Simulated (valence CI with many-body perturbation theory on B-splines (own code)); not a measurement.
## Level structure of Ds6+

Computed by valence CI with perturbative core correlation (CI+MBPT): four valence electrons over a frozen Dirac-Fock core [Rn] 5f14, a basis of 9 s, 9 p, 10 d, 8 f, 5 g, 3 h, 1 i functions for each j, with the one-electron correlation potential Σ1 (screened to all orders), the two-electron term Σ2, the three-electron term Σ3, Breit, model QED; selected single and double excitations, second order for the rest, scaled by the run's own slope (own B-spline code, finite nucleus).

No measured spectrum was set against this ion. As an estimate, terms of the open shell hold to 2 to 4 % of their energy, and close levels can change places; different configurations can be misplaced against each other by 1,000 to 8,000 cm⁻¹. Core correlation moves these levels by up to 14000 cm⁻¹, and in measured spectra 5 to 20 % of such shifts remained as error; rates that hang on mixing are uncertain with them. The start configuration was taken from a lighter ion of the sequence.

Levels 46 to 62 of 62, with energies above the lowest level, (6d3/2^4) J=0. "Leading %" is the weight of the configuration and term that name the level; weights of strongly mixed levels are sums over their largest components and can fall short. In the jj column 3d3/2^4 stands for four electrons in 3d with j = 3/2.

| No. | Configuration | Term | J | E (cm⁻¹) | Leading % | Leading jj | Second component |
| --- | --- | --- | --- | --- | --- | --- | --- |
| 46 | 6d⁴ | ¹D | 2 | 124980 | 50 | 6d5/2^4 (52 %) | 15 % 6d⁴ ³D |
| 47 | 6d³7s | ⁵F | 5 | 126380 | 47 | 6d3/2 6d5/2^2 7s (80 %) | 43 % 6d³7s ³H |
| 48 | 6d³7s | ⁵F | 4 | 127240 | 28 | 6d3/2 6d5/2^2 7s (62 %) | 27 % 6d³7s ³G |
| 49 | 6d³7s | ³F | 2 | 130070 | 35 | 6d3/2^2 6d5/2 7s (66 %) | 18 % 6d³7s ³P |
| 50 | 6d³7s | ³F | 3 | 132580 | 50 | 6d3/2 6d5/2^2 7s (83 %) | 19 % 6d³7s ³G |
| 51 | 6d³7s | ³P | 1 | 133620 | 50 | 6d3/2 6d5/2^2 7s (85 %) | 26 % 6d³7s ⁵P |
| 52 | 6d³7s | ³D | 2 | 134700 | 34 | 6d3/2 6d5/2^2 7s (76 %) | 24 % 6d³7s ³F |
| 53 | 6d³7s | ³H | 6 | 136520 | 98 | 6d3/2 6d5/2^2 7s (98 %) |  |
| 54 | 6d³7s | ³F | 4 | 137610 | 47 | 6d3/2 6d5/2^2 7s (96 %) | 32 % 6d³7s ³H |
| 55 | 6d³7s | ³F | 3 | 140010 | 50 | 6d3/2 6d5/2^2 7s (72 %) | 25 % 6d³7s ³D |
| 56 | 6d³7s | ³P | 0 | 140450 | 60 | 6d3/2 6d5/2^2 7s (54 %) | 32 % 6d⁴ ¹S |
| 57 | 6d³7s | ³P | 1 | 143190 | 49 | 6d3/2 6d5/2^2 7s (78 %) | 37 % 6d³7s ³D |
| 58 | 6d³7s | ³D | 3 | 143750 | 57 | 6d3/2 6d5/2^2 7s (90 %) | 34 % 6d³7s ³F |
| 59 | 6d³7s | ¹H | 5 | 143970 | 58 | 6d3/2 6d5/2^2 7s (90 %) | 32 % 6d³7s ³H |
| 60 | 6d³7s | ³P | 2 | 146310 | 30 | 6d3/2 6d5/2^2 7s (76 %) | 24 % 6d³7s ³D |
| 61 | 6d³7s | ³F | 4 | 146740 | 72 | 6d3/2 6d5/2^2 7s (89 %) | 12 % 6d³7s ¹G |
| 62 | 6d³7s | ³P | 2 | 150280 | 23 | 6d3/2 6d5/2^2 7s (61 %) | 21 % 6d³7s ¹D |

Run time: the calculation behind this took 5.3 min on one thread of Intel Xeon at 2.3 GHz. The host was shared, so the time is rough.
